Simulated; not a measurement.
Reaction (redistribution): `[SiH3][SbH][SiH3]` + `F[CH2][GaH][SH]` → `[F][SbH][SiH3]` + `[SiH3][CH2][GaH][SH]`

Computed with an electronic-structure code on PBE0-D4/def2-TZVP structures; ΔE is electronic, products minus reactants. CBS: MP2 limit from def2 TZ/QZ plus the TZ coupled-cluster correction, frozen cores. DFT in def2-TZVPP. B3LYP here is the variant with VWN-RPA as its local correlation; programs differ in this. Elements past krypton have def2 core potentials. For Ga, Sb outer-core shells are correlated without core-valence functions, which leaves a few kJ/mol of doubt a bond. Scalar relativity is left out up to krypton. One conformer a species, not always the lowest.

`[SiH3][SbH][SiH3]`:

Cartesian coordinates in Å:
```
Si 1.146 -1.223 0.741
Sb 0.594 1.282 0.881
Si -0.999 1.050 -1.122
H -0.067 -2.063 0.565
H 1.856 -1.647 1.977
H 2.050 -1.433 -0.422
H -0.681 0.979 1.979
H -1.890 -0.134 -1.004
H -1.832 2.275 -1.241
H -0.176 0.913 -2.354
```

`F[CH2][GaH][SH]`:

Z-matrix (Å, degrees):
```
C
Ga 1 1.990
F 1 1.391 2 110.8
H 1 1.095 2 111.2 3 -120.2
H 1 1.095 2 111.2 3 120.2
S 2 2.191 1 115.4 3 0.0
H 2 1.560 1 125.8 3 -179.9
H 6 1.345 2 92.6 1 -0.0
```

`[F][SbH][SiH3]`:

Cartesian coordinates in Å:
```
F 0.662 -1.940 -1.391
Sb -0.940 -1.343 -0.495
Si 0.259 0.605 0.724
H -1.388 -0.255 -1.746
H 1.156 1.335 -0.206
H 1.041 0.073 1.869
H -0.790 1.525 1.244
```

`[SiH3][CH2][GaH][SH]`:

Cartesian coordinates in Å:
```
Si -1.341 0.661 0.485
C -0.322 -0.886 0.246
Ga 1.599 -0.524 0.069
S 2.289 0.575 -1.714
H -1.230 1.532 -0.717
H -2.781 0.351 0.706
H -0.849 1.434 1.659
H -0.660 -1.384 -0.668
H -0.481 -1.571 1.083
H 2.717 -0.923 1.083
H 1.060 0.735 -2.231
```

Question: Is it downhill or uphill in electronic energy at CCSD(T)/CBS, and by how much? (Best estimate.)

Answer: the program gave: Downhill: ΔE = -101.9 kJ/mol.

Question: What do these levels give: r2SCAN-D4, B2PLYP, B3LYP, HF/def2-TZVPP, SCS-MP2/def2-TZVPP, CCSD/def2-TZVPP? (Estimate.)

Answer: Computed: r2SCAN-D4 -95.8, B2PLYP -99.0, B3LYP -97.4, HF/def2-TZVPP -99.5, SCS-MP2/def2-TZVPP -100.0, CCSD/def2-TZVPP -94.1 kJ/mol.

Largest T1 diagnostic among the species: 0.014.

Wall-clock times of runs on species here (7 to 11 atoms): PBE0-D4/def2-TZVPP single point (4 runs), 0.95 to 3.6 s each; r2SCAN-D4/def2-TZVPP single point (4 runs), 1.3 to 5.5 s each; PBE0-D4/def2-TZVP relaxation (4 runs), 7.5 to 29 s each; CCSD(T)/def2-TZVPP single point (4 runs), 23 s to 2.6 min each; PBE0-D4/def2-TZVP vibrational analysis (2 runs), 48 s to 2.1 min each. They ran on 4 threads of various AMD EPYC and Arm Neoverse processors. The hosts were shared, so the times are rough. The program was a development build.
